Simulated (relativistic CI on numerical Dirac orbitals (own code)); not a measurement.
**U⁴⁺: 6p photoemission**

Computed with this model: Dirac-Coulomb-Breit CI, KLI orbitals optimised for each configuration, model QED, valence Slater integrals scaled by 0.9, multiplet model of photoemission in the sudden approximation; configurations [Rn] 5f2 → [Xe] 4f14 5d10 5f2 6s2 6p5; 80 K; Lorentzian 0.8 eV and Gaussian 0.5 eV FWHM. Energies are those of the free ion, without screening or charge transfer. The energies are binding energies and can lie tens of eV above those of solids. S is read from ⟨S²⟩ = S(S + 1).

free ion: ground-state S = 0.94, centroid 63.90 eV. Peaks (eV, height): 60.3 (100), 70.5 (49), 72.4 (36).

Strongest unbroadened transitions for free ion:

| Energy (eV) | Relative strength |
| --- | --- |
| 58.86 | 45.0 |
| 59.38 | 33.7 |
| 60.01 | 9.0 |
| 60.14 | 100.0 |
| 60.39 | 1.9 |
| 60.55 | 10.5 |
| 60.59 | 65.8 |
| 61.34 | 3.5 |
| 61.58 | 18.5 |
| 62.00 | 4.2 |
| 62.61 | 2.3 |
| 62.99 | 1.9 |
| 63.05 | 4.1 |
| 70.45 | 83.4 |
| 71.56 | 3.6 |
| 72.38 | 44.4 |
| 72.71 | 15.8 |
| 73.20 | 2.7 |
